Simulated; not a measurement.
A set of 12 reactions (hydrolysis), with CCSD(T)/CBS values in kJ/mol:

```json
{"reaction": "`ClC(Cl)=CBr` + H₂O → `OC=C(Cl)Cl` + HBr", "ΔE": "5.9"}
{"reaction": "`B[SiH2][SiH2][SiH2]Cl` + H₂O → `O[SiH2][SiH2][SiH2]Cl` + BH₃", "ΔE": "-63.7"}
{"reaction": "`C[N](C)[Zr]([Cl])([N](C)C)[N](C)C` + H₂O → `C[N](C)[Zr]([OH])([N](C)C)[N](C)C` + HCl", "ΔE": "69.6"}
{"reaction": "`C[SiH](Cl)CF` + H₂O → `C[SiH](O)Cl` + `CF`", "ΔE": "-117.7"}
{"reaction": "`C[SiH2]N[SiH3]` + H₂O → `O[SiH2]N[SiH3]` + CH₄", "ΔE": "-108.6"}
{"reaction": "`OC[CH2][GaH2]` + H₂O → `OCO` + `[CH3][GaH2]`", "ΔE": "40.1"}
{"reaction": "`OC[CH2][GaH2]` + H₂O → `O[CH2][GaH2]` + CH₃OH", "ΔE": "118.8"}
{"reaction": "`B[SiH2]N` + H₂O → `B[SiH2]O` + NH₃", "ΔE": "-38.4"}
{"reaction": "`NC(F)[TeH]` + H₂O → `OC(F)[TeH]` + NH₃", "ΔE": "3.3"}
{"reaction": "`C=C=CCF` + H₂O → `C=C=CO` + `CF`", "ΔE": "60.4"}
{"reaction": "`[SiH3]O[SiH2]S` + H₂O → `O[SiH2]S` + `O[SiH3]`", "ΔE": "21.6"}
{"reaction": "`O[Si@H](F)[Si@H](O)F` + H₂O → `O[SiH](O)F` + `O[SiH2]F`", "ΔE": "-150.9"}
```

Calculated with an electronic-structure code (gas phase, PBE0-D4/def2-TZVP geometries, no zero-point term in ΔE). CBS: MP2 limit from def2 TZ/QZ plus the TZ coupled-cluster correction, frozen cores. This one scheme is used for every species. DFT in def2-TZVPP. B3LYP here is the variant with VWN-RPA as its local correlation; programs differ in this. Elements past krypton have def2 core potentials. For Br, Ga, Te, Zr outer-core shells are correlated without core-valence functions, which leaves a few kJ/mol of doubt a bond. Scalar relativity is left out up to krypton. One conformer a species, not always the lowest. Close contacts that the SMILES don't draw, and that count in the energies: Cl···B 2.10 Å in `B[SiH2][SiH2][SiH2]Cl`; Ga···O 2.21 Å in `OC[CH2][GaH2]`.

Task: Give the mean, mean absolute and largest difference (level minus CCSD(T)/CBS, kJ/mol) for: PBE-D4, r2SCAN-D4, B3LYP-D4, ωB97M-V, B2PLYP, PBE, B3LYP, HF/def2-TZVPP, MP2/def2-TZVPP, CCSD/def2-TZVPP, HF/def2-QZVPP, MP2/def2-QZVPP, SCS-MP2/def2-QZVPP, CCSD/CBS(def2). (Best estimate.)

Result: Computed: 
```tsv
level	mean	mean absolute	largest
PBE-D4	1.2	11.8	35.3
r2SCAN-D4	-4.4	6.1	-13.5
B3LYP-D4	-6.4	7.4	-17.6
ωB97M-V	-5.0	5.0	-11.6
B2PLYP	-9.1	9.1	-17.9
PBE	-2.9	12.5	25.8
B3LYP	-13.0	13.0	-26.5
HF/def2-TZVPP	-22.7	22.7	-83.8
MP2/def2-TZVPP	-0.2	4.2	-11.2
CCSD/def2-TZVPP	-5.4	5.4	-14.5
HF/def2-QZVPP	-22.9	22.9	-85.4
MP2/def2-QZVPP	1.3	4.3	9.8
SCS-MP2/def2-QZVPP	-4.1	4.9	-19.7
CCSD/CBS(def2)	-2.6	2.7	-12.1
```

The largest T1 diagnostic in the set is 0.015, for `C[N](C)[Zr]([Cl])([N](C)C)[N](C)C` (customary mark 0.02).

CCSD(T)/CBS is a level of theory with its own doubt, and the functionals carry their triple-zeta basis error, so these figures describe this set and don't rank the functionals.

Wall-clock times of runs on species here (2 to 30 atoms): PBE-D4/def2-TZVPP single point (34 runs), 0.25 to 7.5 s each on 2 to 11 threads, plus one NVIDIA H100 GPU for 2 of the runs; B3LYP-D4/def2-TZVPP single point (34 runs), 0.25 to 12 s each on 2 to 11 threads, plus one NVIDIA H100 GPU for 2 of the runs; CCSD(T)/def2-QZVPP single point (10 runs), 0.95 to 87 s each on 2 threads, plus one NVIDIA H100 GPU for 2 of the runs; wB97M-V/def2-TZVPP single point (34 runs), 0.55 to 18 s each on 2 to 11 threads, plus one NVIDIA H100 GPU for 2 of the runs; PBE0-D4/def2-TZVP relaxation (34 runs), 0.65 s to 1.7 min each on 2 to 11 threads, plus one NVIDIA H100 GPU for 2 of the runs; PBE0-D4/def2-TZVP vibrational analysis (28 runs), 0.8 s to 4.8 min each on 2 to 4 threads. They ran on various AMD EPYC, Arm Neoverse and Intel Xeon processors (where recorded). Some hosts and some GPUs were shared, and the program was a development build.
